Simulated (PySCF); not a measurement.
**Structure from NMR data**

Molecular formula: C$_{3}$H$_{7}$FO$_{2}$Si$_{2}$. Simulated spectra:

¹H NMR (400 MHz, computed): δ 12.26 (m, 1H), 6.70 (m, 1H), 6.52 (m, 1H), 6.31 (m, 1H), 5.65 (m, 1H), 5.60 (m, 1H), 2.15 (br s, 1H).

¹³C{¹H} NMR (computed): δ 248.7 (CH), 145.1 (CH2), 139.1 (CH).

A single conformation, gas phase, non-relativistic Hamiltonian. Geometry from GFN2-xTB; shieldings: GIAO PBE0/pcSseg-1; PySCF 2.14.0 with density-fitted response routines.

References, each an isolated molecule treated in the same way: TMS for ¹H and ¹³C.

Q: Choose the structure that fits.
A. CO[Si@@H]1C=C(F)[SiH2]O1
B. C=C[Si@](O)(C=O)[SiH2]F
C. FC1=C[C@@H](O[SiH3])O[SiH2]1

A: B. 

- Rings plus π bonds: 2 (no ring in the answer).
- 3 carbon signals for 3 carbons: no two carbons are equivalent.
- Carbon types of the structure: 2 × CH, 1 × CH2, leaving 3 H on heteroatoms.
- δC 248.7: carbonyl carbon.
- δC 145.1: terminal =CH2 carbon; the olefinic region.
- δC 139.1: alkene CH; an sp2 carbon of a C=C bond.
- δH 12.26: hydrogen on a carbonyl carbon.
- δH 6.52: hydrogen on an alkene CH; a vinylic proton, deshielded by the sp2 carbon and the C=C anisotropy.

The others: FC1=C[C@@H](O[SiH3])O[SiH2]1 would give 5 signals for carbon-bound and other non-exchanging H, not 6; CO[Si@@H]1C=C(F)[SiH2]O1 would give 5 signals for carbon-bound and other non-exchanging H, not 6.

Exchangeable OH/NH protons stand at their gas-phase positions; hydrogen bonding in a real sample shifts them, mostly to higher δ. Splittings by ¹⁹F in the carbon and heteronuclear signals aren't shown, as no couplings were computed. Shifts are as computed. Against solution values, carbons near 30 ppm lie about +3 ppm off and those near 130 ppm about +5 ppm. Of 1309 compounds with measured shifts, 239 miss one by over three times the rms of a fit or turn the order of signals round; such compounds aren't used in these exercises. No couplings were computed; multiplicities are counted from neighbouring protons, with m where these are inequivalent, close in shift, in a saturated or five-membered ring or joined by F or P, and br s for small geminal =CH2 splittings.

Run times: 3 timed runs behind this (PBE0/pcSseg-1 NMR shielding; inputs of 15 atoms) took 31 to 47 s of wall time each, on one thread of Arm Neoverse N1 or Arm Neoverse V1. The hosts were shared, so the times are rough.
